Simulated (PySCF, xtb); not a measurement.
Breaking a bond: SiC, singlet (an excited spin state: the ground state is a triplet).

Methods: RHF/LANL2DZ = restricted Hartree-Fock/LANL2DZ, with its core potentials past Ne (PySCF); GFN1-xTB (xtb); RKS-B3LYP/3-21G = restricted B3LYP/3-21G (PySCF).

Total energies in hartree (comparable only within one method and basis):

| R / Å | RHF/LANL2DZ | GFN1-xTB | RKS-B3LYP/3-21G |
|---|---|---|---|
| 1.35 | -41.21217 | -3.54392 | -325.48191 |
| 1.46 | -41.28262 | -3.65570 | -325.56024 |
| 1.56 | -41.31071 | -3.69446 | -325.59462 |
| 1.63 | -41.31719 | -3.70059 | -325.60477 |
| 1.70 | -41.31639 | -3.69595 | -325.60699 |
| 1.78 | -41.30944 | -3.68225 | -325.60278 |
| 1.83 | -41.30289 | -3.67078 | -325.59761 |
| 1.90 | -41.29188 | -3.65256 | -325.58821 |
| 1.96 | -41.28135 | -3.63675 | -325.57884 |
| 2.03 | -41.26838 | -3.62225 | -325.56705 |
| 2.13 | -41.24941 | -3.60433 | -325.54966 |
| 2.25 | -41.22696 | -3.58129 | -325.52922 |
| 2.37 | -41.20555 | -3.55768 | -325.51014 |
| 2.55 | -41.17596 | -3.52371 | -325.48485 |
| 2.74 | -41.14818 | -3.49181 | -325.46260 |
| 3.02 | -41.11340 | -3.45316 | -325.43700 |
| 3.29 | -41.08602 | — | -325.41871 |

Dashes: no converged value, or the column stops at the first point that the program doubted or that broke a chosen test of continuity, which isn't proof of a fault.

The scan ran from 1.35 to 6.35 Å; beyond the distances shown full CI changes its symmetry label. The restricted form behind RHF/LANL2DZ, RKS-B3LYP/3-21G keeps the bonding electrons paired and can't separate into open-shell fragments.
